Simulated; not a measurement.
Born–Oppenheimer molecular dynamics of AlClFLi (4 atoms, charge 0, multiplicity 1). It goes on from the last frame of an earlier run, with new velocities.

The calculation used RKS B3LYP/def2-SVP.

```yaml
ensemble: NVT, Nosé–Hoover chain
time_step: 1 fs
steps_asked: 150
set_temperature: 300 K
thermostat: time constant 300 fs, chain length 3
seed: 528750
```

First frame:

```xyz
4
Properties=species:S:1:pos:R:3
Li -1.415 1.331 2.092
Al 0.003 0.166 0.231
F 0.597 -1.503 -0.184
Cl 0.923 1.668 -1.208
```

Task: What does the run give?

Result: The run went to its last step.

- steps done: 150
- time covered: 150 fs
- mean temperature over the second half: 732 K
- spread of the potential energy over the second half: 15.8 meV per atom
- mean potential energy of the second half above the start: -36.7 meV per atom

The conserved energy stayed within 0.25 meV per atom of its start (net change -0.078 meV per atom), so the integration is sound. The mean temperature of the second half is 144 % above the set value. A run of 0.15 ps of so small a system gives no equilibrium averages.

Task: What happens to the structure?

Result: The same pairs are bonded in the first frame and the last. Pairs count as bonded within 1.25 times the sum of covalent radii (0.12 Å more for H–H). This is one draw of velocities; another would differ in detail.

Task: How do temperature and energy run in time?

Result: 
```
time (fs)  T (K)  potential energy less start (eV)  conserved less start (meV/atom)
        0    300                             0.000                             0.00
        7    681                            -0.099                            -0.06
       14   1152                            -0.222                            -0.25
       21    503                            -0.054                             0.04
       28    813                            -0.136                            -0.23
       35    505                            -0.057                            -0.08
       42    255                             0.008                             0.01
       49    982                            -0.182                            -0.15
       56   1064                            -0.207                            -0.21
       63    358                            -0.025                             0.04
       70    635                            -0.099                            -0.18
       77    452                            -0.054                            -0.07
       84    396                            -0.041                            -0.02
       91   1005                            -0.201                            -0.12
       98   1232                            -0.266                            -0.21
      105    603                            -0.108                             0.00
      112    736                            -0.146                            -0.15
      119    725                            -0.148                            -0.10
      126    630                            -0.128                            -0.06
      133    871                            -0.196                            -0.12
      140    848                            -0.197                            -0.15
      147    507                            -0.114                            -0.04
```

Time of the run: 100 s on 1 thread of Intel(R) Xeon(R) 6975P-C (Granite Rapids), with other jobs on the host, peak memory 0.12 GiB.
